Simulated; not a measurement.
Consider the redistribution: `[SiH3][O][Cd][Cl]` + `B/C=C/O` → `[OH][Cd][Cl]` + `B/C=C/O[SiH3]`.

Gas-phase electronic energies from the program, PBE0-D4/def2-TZVP geometries. CCSD(T)/CBS is the MP2 limit (def2-TZVPP, def2-QZVPP) plus CCSD(T) − MP2 in def2-TZVPP, frozen cores. This one scheme is used for every species. Double bonds are as drawn, so ΔE can hold a change between cis and trans. Functionals use def2-TZVPP. B3LYP here is the variant with VWN-RPA as its local correlation; programs differ in this. def2 core potentials past Kr. For Cd outer-core shells are correlated without core-valence functions, which leaves a few kJ/mol of doubt a bond. Each species was taken in one conformer, which may not be the lowest.

Task: Is it downhill or uphill in electronic energy at CCSD(T)/CBS, and by how much? (Estimate.)

Result: The calculation gave: Uphill: ΔE = +0.34 eV.

Task: What do these levels give: PBE0-D4, B3LYP-D4, ωB97X-V, ωB97M-V, B2PLYP, PBE, PBE0, B3LYP, SCS-MP2/def2-TZVPP, CCSD/def2-TZVPP, MP2/def2-QZVPP, SCS-MP2/def2-QZVPP? (Estimate.)

Result: The calculation gave: PBE0-D4 0.37, B3LYP-D4 0.33, ωB97X-V 0.38, ωB97M-V 0.38, B2PLYP 0.36, PBE 0.33, PBE0 0.38, B3LYP 0.34, SCS-MP2/def2-TZVPP 0.38, CCSD/def2-TZVPP 0.39, MP2/def2-QZVPP 0.34, SCS-MP2/def2-QZVPP 0.35 eV.

Largest T1 diagnostic among the species: 0.015.

From PBE to PBE0 (25 % exact exchange), in def2-TZVPP and without D4, ΔE moves by +0.05 eV. In def2-TZVPP, CCSD(T) changes the Hartree–Fock value by −0.09 eV (the triples alone add −0.01 eV) and MP2 changes it by −0.09 eV.

Wall-clock times of runs on species here (4 to 12 atoms): PBE0-D4/def2-TZVPP single point (4 runs), 1.8 to 2.9 s each on 2 to 4 threads; CCSD(T)/def2-TZVPP single point (4 runs), 2.2 s to 2.7 min each on 2 to 4 threads, plus one NVIDIA H100 GPU for one of the runs. They ran on AMD EPYC 7R13 or Arm Neoverse V1 (where recorded). Some hosts and some GPUs were shared with other jobs. The program was a development build.
